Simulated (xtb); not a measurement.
xtb input (GFN2-xTB):

```bash
xtb mol.xyz --gfn 2 --sp --chrg 0 --uhf 0
```
mol.xyz:
```
3

Sr     0.18626027    -0.31630097     0.11351357
Cl     1.54378434     0.76688219    -1.84975441
Cl    -1.96013083    -0.05985650     1.59601820
```

End of the output:

```
         :::::::::::::::::::::::::::::::::::::::::::::::::::::
         ::                     SUMMARY                     ::
         :::::::::::::::::::::::::::::::::::::::::::::::::::::
         :: total energy              -9.676754037256 Eh    ::
         :: gradient norm              0.012965551988 Eh/a0 ::
         :: HOMO-LUMO gap              1.776753566387 eV    ::
         ::.................................................::
         :: SCC energy                -9.679048448870 Eh    ::
         :: -> isotropic ES            0.057779257726 Eh    ::
         :: -> anisotropic ES          0.003079771858 Eh    ::
         :: -> anisotropic XC          0.000413295678 Eh    ::
         :: -> dispersion             -0.001537614341 Eh    ::
         :: repulsion energy           0.002294411615 Eh    ::
         :: add. restraining           0.000000000000 Eh    ::
         :: total charge               0.000000000000 e     ::
         :::::::::::::::::::::::::::::::::::::::::::::::::::::

           -------------------------------------------------
          |                Property Printout                |
           -------------------------------------------------

    * Orbital Energies and Occupations

         #    Occupation            Energy/Eh            Energy/eV
      -------------------------------------------------------------
         1        2.0000           -1.0451404             -28.4397
         2        2.0000           -1.0363794             -28.2013
         3        2.0000           -0.4667652             -12.7013
         4        2.0000           -0.4304011             -11.7118
         5        2.0000           -0.4287505             -11.6669
         6        2.0000           -0.4248199             -11.5599
         7        2.0000           -0.4198899             -11.4258
         8        2.0000           -0.4198027             -11.4234 (HOMO)
         9                         -0.3545082              -9.6467 (LUMO)
        10                         -0.2112780              -5.7492
        11                         -0.1769870              -4.8161
        12                         -0.0091583              -0.2492
        13                         -0.0028743              -0.0782
        14                         -0.0019339              -0.0526
        15                          0.0220556               0.6002
        16                          0.0381627               1.0385
        17                          0.0386670               1.0522
        18                          0.0397867               1.0827
        19                          0.0399775               1.0878
       ...                                ...                  ...
        27                          0.3197466               8.7007
      -------------------------------------------------------------
                  HL-Gap            0.0652945 Eh            1.7768 eV
             Fermi-level           -0.3869126 Eh          -10.5284 eV

     #   Z          covCN         q      C6AA      α(0)
     1  38 Sr       1.378     0.623   454.252    63.320
     2  17 Cl       0.689    -0.312   108.695    15.945
     3  17 Cl       0.689    -0.312   108.695    15.945

 Mol. C6AA /au·bohr⁶  :       1674.126010
 Mol. C8AA /au·bohr⁸  :     196859.728589
 Mol. α(0) /au        :         95.209751

Wiberg/Mayer (AO) data.
largest (>0.10) Wiberg bond orders for each atom

 ---------------------------------------------------------------------------
     #   Z sym  total        # sym  WBO       # sym  WBO       # sym  WBO
 ---------------------------------------------------------------------------
     1  38 Sr   1.910 --     3 Cl   0.955     2 Cl   0.955
     2  17 Cl   1.155 --     1 Sr   0.955     3 Cl   0.200
     3  17 Cl   1.155 --     1 Sr   0.955     2 Cl   0.200
 ---------------------------------------------------------------------------

Topologies differ in total number of bonds
Writing topology from bond orders to xtbtopo.mol

molecular dipole:
                 x           y           z       tot (Debye)
 q only:        0.464      -0.789       0.283
   full:        0.430      -0.730       0.262       2.253
molecular quadrupole (traceless):
                xx          xy          yy          xz          yz          zz
 q only:       -3.325      -2.368       6.295      10.057       2.407      -2.970
  q+dip:       -2.979      -2.337       5.744       8.910       1.951      -2.764
   full:       -3.324      -2.513       6.362       9.984       2.267      -3.038

           -------------------------------------------------
          | TOTAL ENERGY               -9.676754037256 Eh   |
          | GRADIENT NORM               0.012965551988 Eh/α |
          | HOMO-LUMO GAP               1.776753566387 eV   |
           -------------------------------------------------

------------------------------------------------------------------------
Note: The following floating-point exceptions are signalling: IEEE_UNDERFLOW_FLAG IEEE_DENORMAL
normal termination of xtb
------------------------------------------------------------------------
 total:
 SCF:
```
